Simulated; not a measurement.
Reactions of C$_{2}$H$_{6}$AlN (`C[C](=N)[AlH2]`).

Calculated with an electronic-structure code (gas phase, PBE0-D4/def2-TZVP geometries, no zero-point term in ΔE). CBS: MP2 limit from def2 TZ/QZ plus the TZ coupled-cluster correction, frozen cores. This one scheme is used for every species. Triplets are unrestricted, without spin–orbit coupling. One conformer a species, not always the lowest.

**Question.** Order these by ΔE at CCSD(T)/CBS, lowest first. (An estimate is asked.)
A. `C[C](=N)[AlH2]` → `[CH2]` (triplet) + `N=[CH][AlH2]`
B. `C[C](=N)[AlH2]` → `C=[CH][AlH][NH2]`
C. `C[C](=N)[AlH2]` + `O[SiH3]` → `O[SiH2][AlH2]` + `CC=N`
D. `C[C](=N)[AlH2]` + `N=C(F)F` → `CN=C(F)F` + `N=[CH][AlH2]`
E. `C[C](=N)[AlH2]` + `N[SiH](N)[SiH3]` → `CN[SiH](N)[SiH3]` + `N=[CH][AlH2]`
F. `C[C](=N)[AlH2]` → `[NH2][Al]1[CH2][CH2]1`
G. `C[C](=N)[AlH2]` + `N#C[CH2][AlH2]` → `[AlH2][CH2][AlH2]` + `CC(=N)C#N`

**Answer.** B (-1.58 eV), F (-0.65 eV), G (-0.27 eV), C (-0.02 eV), D (+0.52 eV), E (+0.67 eV), A (+4.75 eV).

Largest T1 diagnostic: 0.013, for `N=C(F)F`.

Wall-clock times of runs on species here: PBE0-D4/def2-TZVP vibrational analysis (14 runs), 1.9 s to 2.7 min each. They ran on 2 to 4 threads of various AMD EPYC, Arm Neoverse and Intel Xeon processors (where recorded). Some shared hosts; development build.
